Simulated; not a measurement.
**Nudged elastic band run: C2H8B2OSSi**

input.yaml

```yaml
crystal:
  periodic: [false, false, false]
  atoms:
    - { symbol: B, position_ang: [0.993886, -3.175978, -0.215567] }
    - { symbol: Si, position_ang: [0.04609, -1.706947, 0.786395] }
    - { symbol: C, position_ang: [-0.718527, -0.418641, -0.388342] }
    - { symbol: O, position_ang: [-1.160837, 0.761917, 0.295005] }
    - { symbol: B, position_ang: [-0.27798, 1.628161, -0.303347] }
    - { symbol: C, position_ang: [-0.135501, 3.155244, -0.041608] }
    - { symbol: S, position_ang: [0.56854, 0.437821, -1.41554] }
    - { symbol: H, position_ang: [1.698994, -3.948589, 0.368451] }
    - { symbol: H, position_ang: [0.864989, -3.33382, -1.39617] }
    - { symbol: H, position_ang: [0.958795, -0.959647, 1.697326] }
    - { symbol: H, position_ang: [-1.042747, -2.315998, 1.615567] }
    - { symbol: H, position_ang: [-1.524812, -0.807173, -1.019074] }
    - { symbol: H, position_ang: [-0.760423, 3.473788, 0.799234] }
    - { symbol: H, position_ang: [0.903999, 3.428762, 0.173414] }
    - { symbol: H, position_ang: [-0.436165, 3.730501, -0.926246] }
basis:
  gaussian: { orbitals: "6-31G*" }
hamiltonian:
  xc: pbe0
  dispersion: d4
neb:
  order_check: false
  images: 5
  f_tol: 0.05
  max_iterations: 34
  initial_path: idpp
  final_atoms:
    - { symbol: B, position_ang: [1.0132502, -3.17654675, -0.12441968] }
    - { symbol: Si, position_ang: [-0.05389451, -1.71609795, 0.76209696] }
    - { symbol: C, position_ang: [-0.6604652, -0.41146046, -0.48438086] }
    - { symbol: O, position_ang: [-1.18694063, 0.75994304, 0.15372057] }
    - { symbol: B, position_ang: [-0.23363461, 1.63274824, -0.31396347] }
    - { symbol: C, position_ang: [-0.12775972, 3.15634692, -0.01635634] }
    - { symbol: S, position_ang: [0.74872776, 0.45775464, -1.32457458] }
    - { symbol: H, position_ang: [1.65157699, -3.94555109, 0.53625384] }
    - { symbol: H, position_ang: [1.01823708, -3.33811314, -1.31204274] }
    - { symbol: H, position_ang: [0.72962575, -0.98051734, 1.79470816] }
    - { symbol: H, position_ang: [-1.24149112, -2.33558962, 1.4332525] }
    - { symbol: H, position_ang: [-1.37848152, -0.78883515, -1.21968899] }
    - { symbol: H, position_ang: [0.88747784, 3.43869331, 0.286666] }
    - { symbol: H, position_ang: [-0.36302302, 3.74104984, -0.91549223] }
    - { symbol: H, position_ang: [-0.82490429, 3.45557649, 0.77371886] }
```

Launched with:

```bash
$ dft run input.yaml --threads 2 --pin off --max-ram 3072MiB --backend cpu --events-out ev --progress --plain --runs-dir out
```

Output, in part (warnings, iteration lines, the closing report on the highest movable image, with atoms numbered from 0):

```
NEB end point (image 0): max|allowed force component| = 9.196e-3 eV/Å (the criterion of neb.relax_end_points is 1.000e-2)
NEB end point (image 6): max|allowed force component| = 2.742e-2 eV/Å (the criterion of neb.relax_end_points is 1.000e-2)
NEB iter   1: max|band force component| = 2.959e-1 eV/Å  barrier→ = 0.0146 eV  barrier← = 0.0144 eV  CI = image 3  Δτ_max = 0.0384 Å  (193 SCF iters)
NEB iter   2: max|band force component| = 1.470e-1 eV/Å  barrier→ = 0.0057 eV  barrier← = 0.0055 eV  CI = image 3  Δτ_max = 0.0447 Å  (150 SCF iters)
NEB iter   3: max|band force component| = 7.132e-2 eV/Å  barrier→ = 0.0040 eV  barrier← = 0.0037 eV  CI = image 2  Δτ_max = 0.0215 Å  (152 SCF iters)
NEB iter   4: max|band force component| = 6.106e-2 eV/Å  barrier→ = 0.0040 eV  barrier← = 0.0038 eV  CI = image 2  Δτ_max = 0.0063 Å  (132 SCF iters)
NEB iter   5: max|band force component| = 8.933e-3 eV/Å  barrier→ = 0.0038 eV  barrier← = 0.0036 eV  CI = image 2  Δτ_max = 0.0000 Å  (263 SCF iters)
Total energy: -24302.99953383 eV, -893.1187597037 hartree
Atom 0 at     0.943969    -3.199110    -0.002780 Å, force    -0.000541    -0.000351     0.000549 eV/Å
Atom 1 at    -0.121225    -1.692869     0.807749 Å, force     0.001206     0.000291     0.001154 eV/Å
Atom 2 at    -0.649535    -0.409748    -0.495630 Å, force    -0.003241    -0.000089     0.005485 eV/Å
Atom 3 at    -1.167310     0.793037     0.087672 Å, force    -0.002318    -0.005173    -0.001741 eV/Å
Atom 4 at    -0.174509     1.626431    -0.372407 Å, force     0.007489     0.004473    -0.000578 eV/Å
Atom 5 at    -0.045956     3.155821    -0.114492 Å, force    -0.005162    -0.000904     0.002835 eV/Å
Atom 6 at     0.811165     0.397417    -1.308336 Å, force    -0.001600    -0.001519    -0.002511 eV/Å
Atom 7 at     1.531865    -3.970812     0.699932 Å, force     0.000177    -0.000033    -0.000480 eV/Å
Atom 8 at     0.998596    -3.381493    -1.185565 Å, force    -0.000376    -0.000164    -0.000283 eV/Å
Atom 9 at     0.642891    -0.948170     1.848146 Å, force     0.000484     0.000111     0.000150 eV/Å
Atom 10 at    -1.346520    -2.265897     1.451687 Å, force     0.000338     0.000717    -0.000720 eV/Å
Atom 11 at    -1.350061    -0.791975    -1.245311 Å, force     0.000953     0.000932    -0.002207 eV/Å
Atom 12 at    -0.189956     3.381793     0.948636 Å, force     0.000093     0.000051    -0.000624 eV/Å
Atom 13 at     0.922090     3.556876    -0.427470 Å, force     0.001154     0.001375     0.000553 eV/Å
Atom 14 at    -0.827202     3.698101    -0.662333 Å, force     0.001343     0.000284    -0.001582 eV/Å
Dipole moment:    -0.062127    -0.088409     0.012380 e Å
```

The run converged. The top lies less than 8 meV above the higher end, about what the thresholds resolve: the motion is nearly free. A vibrational analysis at the climbing image gives one clearly imaginary mode, 44i cm⁻¹: a first-order saddle point.

Final band (atoms are numbered from 1 in the order of the input):

```json
{"image": "0", "path coordinate (Å)": "0.00", "energy (kcal/mol)": "0.0", "dihedral S7–B5–C6–H13 (°)": "-173"}
{"image": "1", "path coordinate (Å)": "0.60", "energy (kcal/mol)": "0.0", "dihedral S7–B5–C6–H13 (°)": "-154"}
{"image": "2", "path coordinate (Å)": "1.19", "energy (kcal/mol)": "0.1", "dihedral S7–B5–C6–H13 (°)": "-133"}
{"image": "3", "path coordinate (Å)": "1.78", "energy (kcal/mol)": "0.1", "dihedral S7–B5–C6–H13 (°)": "-112"}
{"image": "4", "path coordinate (Å)": "2.37", "energy (kcal/mol)": "0.0", "dihedral S7–B5–C6–H13 (°)": "-90"}
{"image": "5", "path coordinate (Å)": "2.96", "energy (kcal/mol)": "0.0", "dihedral S7–B5–C6–H13 (°)": "-69"}
{"image": "6", "path coordinate (Å)": "3.55", "energy (kcal/mol)": "0.0", "dihedral S7–B5–C6–H13 (°)": "-49"}
```

The run took 3.2 min on 2 threads of Intel(R) Xeon(R) Platinum 8488C (Sapphire Rapids), with other jobs on the host, peak memory 0.37 GiB.
